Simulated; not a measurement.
`P[SeH]` + `C[Se][Zr]([F])([F])[Cl]` → `[F][Zr]([F])([Cl])[SeH]` + `C[Se]P`  (redistribution)

Calculated with an electronic-structure code (gas phase, PBE0-D4/def2-TZVP geometries, no zero-point term in ΔE). CCSD(T)/CBS adds triple-zeta CCSD(T) − MP2 to the extrapolated MP2 energy (def2 sets, frozen cores). DFT in def2-TZVPP. def2 core potentials past Kr. For Se, Zr outer-core shells are correlated without core-valence functions, which leaves a few kJ/mol of doubt a bond. Scalar relativity is left out up to krypton. Each species was taken in one conformer, which may not be the lowest. Close contacts that the SMILES don't draw, and that count in the energies: H···Zr 2.72 Å in `C[Se][Zr]([F])([F])[Cl]`.

(1) Is it downhill or uphill in electronic energy at CCSD(T)/CBS, and by how much? (Estimate.)

(2) What do these levels give: PBE-D4, PBE-QIDH, PBE, CCSD/def2-TZVPP, HF/CBS(def2), MP2/CBS(def2)? (Estimate.)

Largest T1 diagnostic among the species: 0.016.

Answers

(1) Computed: Downhill: ΔE = -4.7 kJ/mol.

(2) Computed: PBE-D4 -5.6, PBE-QIDH -5.9, PBE -7.5, CCSD/def2-TZVPP -5.1, HF/CBS(def2) -14.5, MP2/CBS(def2) -3.9 kJ/mol.

In def2-TZVPP, CCSD(T) changes the Hartree–Fock value by +10.2 kJ/mol (the triples alone add +1.6 kJ/mol) and MP2 changes it by +10.9 kJ/mol. Leaving LDA and LC-ωPBE aside and taking each functional with its dispersion term where it has one, the values, not all of them listed here, spread over 1.8 kJ/mol, from CAM-B3LYP-D4 to ωB97M-V. LDA lies +3.5 kJ/mol from PBE without D4.

Wall-clock times of runs on species here (5 to 9 atoms): PBE0-D4/def2-TZVPP single point (4 runs), 1.6 to 3.8 s each on 2 to 4 threads, plus one NVIDIA H100 GPU for one of the runs; PBE0-D4/def2-TZVP vibrational analysis (4 runs), 38 s to 2.2 min each on 2 to 4 threads, plus one NVIDIA H100 GPU for one of the runs. They ran on various AMD EPYC, Arm Neoverse and Intel Xeon processors. The hosts and some GPUs were shared, so the times are rough. The program was a development build.
